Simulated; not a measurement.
`[F][In]([SH])[O][SiH3]` + H–F → `[F][In]([F])[SH]` + `O[SiH3]` at 298.15 K and 1 bar (ligand exchange at the In–O bond).

Calculated with an electronic-structure code (gas phase, PBE0-D4/def2-TZVP geometries, no zero-point term in ΔE). CCSD(T)/CBS adds triple-zeta CCSD(T) − MP2 to the extrapolated MP2 energy (def2 sets, frozen cores). This one scheme is used for every species. def2 core potentials past Kr. For In outer-core shells are correlated without core-valence functions, which leaves a few kJ/mol of doubt a bond. Each species was taken in one conformer, which may not be the lowest.

```csv
species,CCSD(T)/CBS energy (Eh),H − E (kJ/mol),S (J/(mol·K))
`[F][In]([SH])[O][SiH3]`,-1054.15995,131.6,421.7
H–F,-100.39570,33.5,173.6
`[F][In]([F])[SH]`,-787.86618,52.2,345.6
`O[SiH3]`,-366.69042,113.5,257.8
```

H − E and S are ideal-gas, rigid-rotor, harmonic terms from PBE0-D4/def2-TZVP, for one conformer and one mirror image of each species. 1 Eh = 2625.50 kJ/mol, R = 8.31446 J/(mol·K).

By hand: ΔE, ΔH, ΔS and ΔG.

ΔE = (-787.86618) + (-366.69042) − (-1054.15995) − (-100.39570) = -0.00095 Eh = -2.5 kJ/mol. Δ(H − E) = 52.2 + 113.5 − 131.6 − 33.5 = 0.6, so ΔH = -1.9 kJ/mol. ΔS = 345.6 + 257.8 − 421.7 − 173.6 = 8.1 J/(mol·K). ΔG = -1.9 − 298.15 × (8.1)/1000 = -4.3 kJ/mol.

By hand: the equilibrium constant, and the temperature at which ΔG would vanish if ΔH and ΔS stayed fixed.

log₁₀ K = −ΔG/(RT ln 10) = 0.8. ΔH and −TΔS have one sign here, so there is no such temperature.

TΔS isn't small against ΔH here. The sign of ΔG lies within the doubt. A doubt of 5 kJ/mol in ΔE shifts log₁₀ K by 0.9 here. Other conformers and mirror images would add mixing entropy, several J/(mol·K) or more a flexible species. Modes under 60 cm⁻¹, often nearly free rotors, make the harmonic entropy too high. These are equilibria of isolated gas molecules and say nothing of rates. Largest T1 diagnostic: 0.016 (customary marks: 0.02 for closed shells, 0.045 for open ones).

ΔS is within the doubt of such terms, so its sign, and with it that verdict, could turn.

Wall times of runs on species here (2 to 9 atoms): PBE0-D4/def2-TZVP relaxation (4 runs), 0.76 to 94 s each; PBE0-D4/def2-TZVP vibrational analysis (4 runs), 1.2 s to 4.4 min each. They ran on 2 to 4 threads of Arm Neoverse N1 or Arm Neoverse V2 (where recorded). Some hosts were shared, so the times are rough. The program was a development build.
